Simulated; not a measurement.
## Molecular dynamics: GaSb₄Au₂

input.yaml:

```yaml
crystal:
  lattice:
    - [-3.415642, -0.0427, 3.606744]
    - [3.394184, 0.036916, 3.585285]
    - [0.079616, 6.90156, -0.005785]
  atoms:
    - { symbol: Au, position: [0.996583, 0.096308, 0.002179] }
    - { symbol: Au, position: [0.502598, 0.492435, 0.500761] }
    - { symbol: Sb, position: [0.932046, 0.534681, 0.262768] }
    - { symbol: Sb, position: [0.48506, 0.001943, 0.734377] }
    - { symbol: Sb, position: [0.026505, 0.510231, 0.731909] }
    - { symbol: Sb, position: [0.500578, 0.986036, 0.246369] }
    - { symbol: Ga, position: [0.005334, 0.015613, 0.473052] }
kpoints:
  mp_grid: { grid: [3, 3, 2] }
magnetization:
  spin_polarized: false
scf:
  occupations: { method: cold, width: 0.15 }
hamiltonian:
  pseudopotentials: { kind: paw }
  xc: pbe
basis:
  ecutwfc: 420
md:
  timestep: 1.0
  n_steps: 20
  ensemble: nvt_langevin
  temperature: 600.0
  initial_velocities: maxwell_boltzmann
  seed: 410639
```

Launch command:

```bash
dft run input.yaml --threads 2 --pin off --max-ram 2560MiB --backend cpu --events-out ev --progress --plain --runs-dir out
```

Output (shortened):

```
Warning: md: disabling space-group detection — thermal motion breaks the input geometry's symmetry, so no spatial operation reduces the k-mesh or symmetrises the density; time reversal is kep […]
Warning: RAYON_NUM_THREADS=2 ignored (pool sized by the plan → 2); use --threads N
Pseudopotentials: kind: paw
Pseudopotential: Au, paw, valence charge 19, recommended cutoff 420 eV (normal), Au.paw
Pseudopotential: Sb, paw, valence charge 15, recommended cutoff 420 eV (normal), Sb.paw
Pseudopotential: Ga, paw, valence charge 13, recommended cutoff 420 eV (normal), Ga.paw
Functional definition: PBE
  exchange = pbe_x(kappa = kappa, mu = beta*pi^2/3)
  correlation = pbe_c(beta = beta)
Crystal: 7 atoms, lattice volume = 168.983 Å³
Basis set: ecut = 420 eV, 3303 PW (Γ), exchange–correlation on 72×72×96 points (8 copies of the dense FFT grid, shifted against one another)
Bands: 67, of which v1, the nominal top of the filled ones, is band 56 counted from 1 (55 counted from 0)
Symmetry: 1 space group operations
[… 7 lines left out …]
Initial density: superposition of atomic densities (neutral atoms: chi_scale 0, normalization atom), corrected by the library's trained network
Functional: x = pbe(κ = 0.804, μ = 0.219515), c = pbe(β = 0.066725)
SCF iter   1: F=—  HF=-56018.088352 eV  Δρ=4.43e-3  dr2=6.99e-2
SCF iter   2: F=—  HF=-56018.074719 eV  S|Δr|=    0.00e0  Δρ=2.08e-3  dr2=1.01e-2
SCF iter   3: F=—  HF=-56018.073486 eV  S|Δr|=    0.00e0  Δρ=1.19e-3  dr2=4.15e-3
SCF iter   4: F=—  HF=-56018.072439 eV  S|Δr|=    0.00e0  Δρ=4.22e-4  dr2=5.61e-4
SCF iter   5: F=—  HF=-56018.072297 eV  S|Δr|=    0.00e0  Δρ=1.29e-4  dr2=6.05e-5
SCF iter   6: F=—  HF=-56018.072272 eV  S|Δr|=    0.00e0  Δρ=3.39e-5  dr2=2.87e-6
SCF iter   7: F=—  HF=-56018.072268 eV  S|Δr|=    0.00e0  Δρ=1.37e-5  dr2=5.54e-7
SCF iter   8: F=—  HF=-56018.072268 eV  S|Δr|=    0.00e0  Δρ=4.77e-6  dr2=3.77e-8
SCF iter   9: F=-56018.072268 eV  HF=-56018.072268 eV  S|Δr|=    0.00e0  Δρ=1.39e-6  dr2=4.52e-9
md step     0: t =     0.00 fs  T =   514.3 K  F+E_penalty+E_count = -56018.072268 eV  E_kin = 0.465336 eV  (9 SCF iters)
md step     1: t =     1.00 fs  T =   473.3 K  F+E_penalty+E_count = -56018.073295 eV  E_kin = 0.428268 eV  (6 SCF iters)
md step     2: t =     2.00 fs  T =   498.7 K  F+E_penalty+E_count = -56018.074102 eV  E_kin = 0.451246 eV  (6 SCF iters)
md step     3: t =     3.00 fs  T =   536.3 K  F+E_penalty+E_count = -56018.075019 eV  E_kin = 0.485253 eV  (6 SCF iters)
md step     4: t =     4.00 fs  T =   506.5 K  F+E_penalty+E_count = -56018.076231 eV  E_kin = 0.458281 eV  (6 SCF iters)
[… 11 lines left out …]
md step    16: t =    16.00 fs  T =   523.6 K  F+E_penalty+E_count = -56018.101650 eV  E_kin = 0.473789 eV  (4 SCF iters)
md step    17: t =    17.00 fs  T =   531.4 K  F+E_penalty+E_count = -56018.105532 eV  E_kin = 0.480809 eV  (4 SCF iters)
md step    18: t =    18.00 fs  T =   486.1 K  F+E_penalty+E_count = -56018.109490 eV  E_kin = 0.439831 eV  (3 SCF iters)
md step    19: t =    19.00 fs  T =   483.1 K  F+E_penalty+E_count = -56018.113276 eV  E_kin = 0.437093 eV  (4 SCF iters)
md step    20: t =    20.00 fs  T =   432.4 K  F+E_penalty+E_count = -56018.116984 eV  E_kin = 0.391275 eV  (6 SCF iters)
SCF 21 converged in 6 iterations: F = -56018.116984 eV  dr2 = 1.96e-9
SCF converged after 6 iterations
Stability not checked: this state was not tested for a lower state beside it, because cold or Methfessel-Paxton smearing, or corrected tetrahedra, fill the levels in a way that the test cannot read (fill_not_monotonic; […]
Free energy (F): -56018.116984 eV
Harris-Foulkes:  -56018.116984 eV  (|F-HF|=1.08e-9)
Internal energy: -56018.117897 eV  (E = F + TS)
E sigma→0 (E₀):  -56018.117288 eV
Entropy (-TS):   0.000913 eV (0.130 meV/atom)
Fermi energy:    12.599278 eV
--- Per-component energies (eV) ---
  E_band       = -1263.422752
  E_kinetic    = 2155.153173
  E_local      = -12929.626625  (includes V_loc(G=0)·N_el)
  E_nonlocal   = 2015.961556
  E_hartree    = 5796.368363
  E_xc         = -1081.555627
  E_vxc        = -996.550009  (∫ρ·V_xc dr)
  E_paw        = -39697.078690  (= ΣΔE_a)
[… 6 lines left out …]
--- Forces (eV/Å), atoms counted from 1 ---
  atom   1  Au    -0.216673    -0.047453    -0.234013
  atom   2  Au     0.053590     0.332206    -0.578008
  atom   3  Sb    -0.592522    -0.902517     0.340294
  atom   4  Sb    -0.027191     0.486842     0.337722
  atom   5  Sb     0.244582     0.455334    -0.132018
  atom   6  Sb     0.369660    -0.662046     0.034580
  atom   7  Ga     0.168550     0.337612     0.231465
  max |Σ_I F_I| component: 2.26e-5 eV/Å
--- MD trajectory: 20 steps, t = 0.0 → 20.0 fs ---
  final state: T = 432.4 K   F+E_penalty+E_count = -56018.116984 eV   E_kin = 0.391275 eV
```

The trajectory:

```json
{"t (fs)": "0.0", "ΔF (eV)": "0.000", "E_kin (eV)": "0.465", "T (K)": "514", "SCF": "9"}
{"t (fs)": "1.0", "ΔF (eV)": "-0.001", "E_kin (eV)": "0.428", "T (K)": "473", "SCF": "6"}
{"t (fs)": "2.0", "ΔF (eV)": "-0.002", "E_kin (eV)": "0.451", "T (K)": "499", "SCF": "6"}
{"t (fs)": "3.0", "ΔF (eV)": "-0.003", "E_kin (eV)": "0.485", "T (K)": "536", "SCF": "6"}
{"t (fs)": "4.0", "ΔF (eV)": "-0.004", "E_kin (eV)": "0.458", "T (K)": "506", "SCF": "6"}
{"t (fs)": "5.0", "ΔF (eV)": "-0.005", "E_kin (eV)": "0.483", "T (K)": "534", "SCF": "3"}
{"t (fs)": "6.0", "ΔF (eV)": "-0.006", "E_kin (eV)": "0.502", "T (K)": "555", "SCF": "4"}
{"t (fs)": "7.0", "ΔF (eV)": "-0.007", "E_kin (eV)": "0.465", "T (K)": "514", "SCF": "4"}
{"t (fs)": "8.0", "ΔF (eV)": "-0.009", "E_kin (eV)": "0.473", "T (K)": "523", "SCF": "3"}
{"t (fs)": "9.0", "ΔF (eV)": "-0.010", "E_kin (eV)": "0.463", "T (K)": "511", "SCF": "4"}
{"t (fs)": "10.0", "ΔF (eV)": "-0.012", "E_kin (eV)": "0.468", "T (K)": "517", "SCF": "6"}
{"t (fs)": "11.0", "ΔF (eV)": "-0.015", "E_kin (eV)": "0.529", "T (K)": "585", "SCF": "4"}
{"t (fs)": "12.0", "ΔF (eV)": "-0.017", "E_kin (eV)": "0.532", "T (K)": "589", "SCF": "3"}
{"t (fs)": "13.0", "ΔF (eV)": "-0.020", "E_kin (eV)": "0.503", "T (K)": "556", "SCF": "4"}
{"t (fs)": "14.0", "ΔF (eV)": "-0.023", "E_kin (eV)": "0.483", "T (K)": "534", "SCF": "4"}
{"t (fs)": "15.0", "ΔF (eV)": "-0.026", "E_kin (eV)": "0.454", "T (K)": "502", "SCF": "4"}
{"t (fs)": "16.0", "ΔF (eV)": "-0.029", "E_kin (eV)": "0.474", "T (K)": "524", "SCF": "4"}
{"t (fs)": "17.0", "ΔF (eV)": "-0.033", "E_kin (eV)": "0.481", "T (K)": "531", "SCF": "4"}
{"t (fs)": "18.0", "ΔF (eV)": "-0.037", "E_kin (eV)": "0.440", "T (K)": "486", "SCF": "3"}
{"t (fs)": "19.0", "ΔF (eV)": "-0.041", "E_kin (eV)": "0.437", "T (K)": "483", "SCF": "4"}
{"t (fs)": "20.0", "ΔF (eV)": "-0.045", "E_kin (eV)": "0.391", "T (K)": "432", "SCF": "6"}
```

Langevin friction is the default, 0.01/fs; the temperature counts all 3N degrees of freedom, so it starts below the typed value.

Starting velocities (Å/ps):

```xyz
7
Lattice="-3.416 -0.043 3.607 3.394 0.037 3.585 0.080 6.902 -0.006" Properties=species:S:1:pos:R:3:velocities:R:3 pbc="T T T" t=0
Au   -3.077   -0.024    3.940   -2.009   -0.885   -0.936
Au   -0.005    3.453    3.575    1.732   -1.775    2.889
Sb   -1.348    1.793    5.277    0.430   -0.748   -0.164
Sb   -1.592    5.048    1.752   -0.653    3.863   -2.382
Sb    1.700    5.069    1.921   -1.824   -0.621    0.760
Sb    1.657    1.715    5.339    2.788    2.184   -1.434
Ga    0.072    3.265    0.072   -0.512   -0.654    0.108
```

Frame at 2.0 fs, forces in eV/Å:

```xyz
7
Lattice="-3.416 -0.043 3.607 3.394 0.037 3.585 0.080 6.902 -0.006" Properties=species:S:1:pos:R:3:forces:R:3 pbc="T T T" t=2.0
Au   -3.081   -0.026    3.938   -0.317   -0.048   -0.294
Au   -0.002    3.449    3.581    0.198    0.310   -0.399
Sb   -1.348    1.792    5.276   -0.753   -0.934    0.316
Sb   -1.593    5.055    1.747   -0.135    0.585    0.175
Sb    1.696    5.068    1.922    0.324    0.393   -0.037
Sb    1.661    1.720    5.336    0.558   -0.707   -0.101
Ga    0.072    3.265    0.073    0.125    0.401    0.340
```

Frame at 4.0 fs, forces in eV/Å:

```xyz
7
Lattice="-3.416 -0.043 3.607 3.394 0.037 3.585 0.080 6.902 -0.006" Properties=species:S:1:pos:R:3:forces:R:3 pbc="T T T" t=4.0
Au   -3.085   -0.030    3.937   -0.308   -0.038   -0.292
Au    0.001    3.444    3.586    0.183    0.327   -0.436
Sb   -1.348    1.792    5.276   -0.754   -0.941    0.319
Sb   -1.596    5.062    1.741   -0.123    0.569    0.200
Sb    1.693    5.068    1.924    0.324    0.393   -0.043
Sb    1.665    1.724    5.334    0.541   -0.704   -0.081
Ga    0.071    3.266    0.074    0.137    0.394    0.333
```

Frame at 5.0 fs, forces in eV/Å:

```xyz
7
Lattice="-3.416 -0.043 3.607 3.394 0.037 3.585 0.080 6.902 -0.006" Properties=species:S:1:pos:R:3:forces:R:3 pbc="T T T" t=5.0
Au   -3.087   -0.032    3.937   -0.304   -0.035   -0.291
Au    0.003    3.442    3.589    0.176    0.334   -0.453
Sb   -1.349    1.791    5.276   -0.752   -0.943    0.321
Sb   -1.597    5.065    1.738   -0.116    0.562    0.213
Sb    1.692    5.067    1.926    0.322    0.394   -0.047
Sb    1.668    1.726    5.334    0.533   -0.702   -0.072
Ga    0.071    3.268    0.074    0.142    0.390    0.329
```

Frame at 7.0 fs, forces in eV/Å:

```xyz
7
Lattice="-3.416 -0.043 3.607 3.394 0.037 3.585 0.080 6.902 -0.006" Properties=species:S:1:pos:R:3:forces:R:3 pbc="T T T" t=7.0
Au   -3.093   -0.036    3.936   -0.292   -0.032   -0.284
Au    0.006    3.438    3.593    0.162    0.346   -0.482
Sb   -1.350    1.790    5.275   -0.747   -0.948    0.326
Sb   -1.600    5.071    1.731   -0.104    0.551    0.239
Sb    1.691    5.066    1.929    0.316    0.404   -0.062
Sb    1.672    1.731    5.333    0.516   -0.700   -0.056
Ga    0.071    3.270    0.075    0.152    0.379    0.319
```

Frame at 9.0 fs, forces in eV/Å:

```xyz
7
Lattice="-3.416 -0.043 3.607 3.394 0.037 3.585 0.080 6.902 -0.006" Properties=species:S:1:pos:R:3:forces:R:3 pbc="T T T" t=9.0
Au   -3.098   -0.038    3.935   -0.279   -0.032   -0.276
Au    0.010    3.434    3.598    0.147    0.352   -0.505
Sb   -1.352    1.787    5.276   -0.736   -0.951    0.330
Sb   -1.601    5.077    1.724   -0.096    0.542    0.261
Sb    1.690    5.064    1.932    0.309    0.416   -0.078
Sb    1.677    1.736    5.332    0.495   -0.697   -0.038
Ga    0.072    3.271    0.078    0.159    0.370    0.307
```

Frame at 11.0 fs, forces in eV/Å:

```xyz
7
Lattice="-3.416 -0.043 3.607 3.394 0.037 3.585 0.080 6.902 -0.006" Properties=species:S:1:pos:R:3:forces:R:3 pbc="T T T" t=11.0
Au   -3.103   -0.040    3.934   -0.267   -0.036   -0.268
Au    0.014    3.431    3.603    0.127    0.352   -0.522
Sb   -1.353    1.784    5.277   -0.719   -0.946    0.328
Sb   -1.603    5.084    1.718   -0.085    0.531    0.281
Sb    1.691    5.061    1.935    0.300    0.428   -0.095
Sb    1.682    1.741    5.331    0.476   -0.693   -0.021
Ga    0.074    3.271    0.080    0.168    0.365    0.298
```

Frame at 13.0 fs, forces in eV/Å:

```xyz
7
Lattice="-3.416 -0.043 3.607 3.394 0.037 3.585 0.080 6.902 -0.006" Properties=species:S:1:pos:R:3:forces:R:3 pbc="T T T" t=13.0
Au   -3.107   -0.043    3.933   -0.254   -0.041   -0.259
Au    0.019    3.428    3.608    0.108    0.351   -0.538
Sb   -1.356    1.781    5.279   -0.696   -0.940    0.327
Sb   -1.605    5.091    1.711   -0.072    0.519    0.298
Sb    1.693    5.058    1.938    0.288    0.439   -0.110
Sb    1.687    1.746    5.331    0.454   -0.689   -0.007
Ga    0.077    3.271    0.082    0.173    0.361    0.288
```

Frame at 15.0 fs, forces in eV/Å:

```xyz
7
Lattice="-3.416 -0.043 3.607 3.394 0.037 3.585 0.080 6.902 -0.006" Properties=species:S:1:pos:R:3:forces:R:3 pbc="T T T" t=15.0
Au   -3.112   -0.046    3.931   -0.244   -0.044   -0.252
Au    0.024    3.425    3.613    0.091    0.349   -0.553
Sb   -1.360    1.778    5.281   -0.670   -0.931    0.329
Sb   -1.606    5.097    1.706   -0.061    0.508    0.311
Sb    1.695    5.056    1.939    0.276    0.445   -0.118
Sb    1.691    1.750    5.332    0.432   -0.684    0.006
Ga    0.079    3.270    0.086    0.174    0.356    0.276
```

Frame at 16.0 fs, forces in eV/Å:

```xyz
7
Lattice="-3.416 -0.043 3.607 3.394 0.037 3.585 0.080 6.902 -0.006" Properties=species:S:1:pos:R:3:forces:R:3 pbc="T T T" t=16.0
Au   -3.114   -0.047    3.931   -0.238   -0.045   -0.249
Au    0.027    3.423    3.615    0.083    0.347   -0.559
Sb   -1.362    1.776    5.282   -0.655   -0.926    0.331
Sb   -1.608    5.100    1.703   -0.055    0.503    0.317
Sb    1.696    5.056    1.939    0.270    0.448   -0.121
Sb    1.693    1.751    5.333    0.420   -0.680    0.013
Ga    0.080    3.271    0.088    0.175    0.352    0.268
```

Frame at 18.0 fs, forces in eV/Å:

```xyz
7
Lattice="-3.416 -0.043 3.607 3.394 0.037 3.585 0.080 6.902 -0.006" Properties=species:S:1:pos:R:3:forces:R:3 pbc="T T T" t=18.0
Au   -3.119   -0.050    3.930   -0.228   -0.046   -0.241
Au    0.032    3.420    3.619    0.067    0.340   -0.570
Sb   -1.366    1.773    5.284   -0.623   -0.913    0.336
Sb   -1.612    5.105    1.698   -0.041    0.495    0.329
Sb    1.699    5.055    1.940    0.256    0.453   -0.128
Sb    1.697    1.754    5.334    0.395   -0.671    0.025
Ga    0.083    3.272    0.093    0.173    0.342    0.250
```

Frame at 20.0 fs, forces in eV/Å:

```xyz
7
Lattice="-3.416 -0.043 3.607 3.394 0.037 3.585 0.080 6.902 -0.006" Properties=species:S:1:pos:R:3:forces:R:3 pbc="T T T" t=20.0
Au   -3.124   -0.052    3.929   -0.217   -0.047   -0.234
Au    0.036    3.418    3.624    0.054    0.332   -0.578
Sb   -1.370    1.771    5.287   -0.593   -0.903    0.340
Sb   -1.616    5.110    1.694   -0.027    0.487    0.338
Sb    1.701    5.054    1.941    0.245    0.455   -0.132
Sb    1.702    1.756    5.337    0.370   -0.662    0.035
Ga    0.086    3.272    0.100    0.169    0.338    0.231
```

Over 20 fs the atoms moved 0.06 Å in the root mean square, Sb4 the most (0.09 Å); the mean temperature of the second half was 522 K.

Caveats: no moments, though an odd count or open d shells may carry them; the k mesh is coarse if the cell is a metal; a short run, far from equilibrium.

Time: 64 s of wall time on 2 CPU thread(s) of a shared host, from atoms.
